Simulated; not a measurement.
Task: Cf2+, configuration [Rn] 5f10. Method: Dirac Kohn-Sham, PBEsol, spin-unpolarised, spherical densities, finite nucleus; open shells fill j = l - 1/2 first; Fermi nuclear charge, rms radius 5.84 fm (estimated from 0.836 A^(1/3) + 0.57 fm); computed with a radial shooting solver on a logarithmic mesh with Libxc functionals. Some entries of the table are withheld. Estimate them.

orbital,occ.,eigenvalue (Ry),<1/r> (bohr^-1)
1s1/2,2,-9928.099,137.7
2s1/2,2,-1901.020,(1)
2p1/2,2,-1839.964,35.40
2p3/2,4,-1453.132,24.53
3s1/2,2,-490.0991,12.77
3p1/2,2,-461.5947,12.69
3p3/2,4,-371.0007,9.807
3d3/2,4,-325.8082,9.712
3d5/2,6,-308.1265,9.170
4s1/2,2,-129.9940,5.480
4p1/2,2,(2),(3)
4p3/2,4,(4),(5)
4d3/2,4,-71.40198,4.212
4d5/2,6,-67.02690,4.021
4f5/2,6,-39.34785,3.778
4f7/2,8,-38.14876,3.706
5s1/2,2,-30.35363,2.479
5p1/2,2,-24.95124,2.369
5p3/2,4,-18.74772,1.990
5d3/2,4,-10.81673,(6)
5d5/2,6,-9.89577,(7)
6s1/2,2,-5.14636,1.029
6p1/2,2,-3.55880,0.9105
6p3/2,4,-2.60385,0.7474
5f5/2,6,-1.38896,1.155
5f7/2,4,-1.26985,1.117

Result: 
(1) 2s1/2 <1/r> (bohr^-1): 35.36
(2) 4p1/2 eigenvalue (Ry): -116.7740
(3) 4p1/2 <1/r> (bohr^-1): 5.376
(4) 4p3/2 eigenvalue (Ry): -92.40364
(5) 4p3/2 <1/r> (bohr^-1): 4.386
(6) 5d3/2 <1/r> (bohr^-1): 1.770
(7) 5d5/2 <1/r> (bohr^-1): 1.694

Run time: the run behind this needed 0.25 s on one thread (processor not recorded).
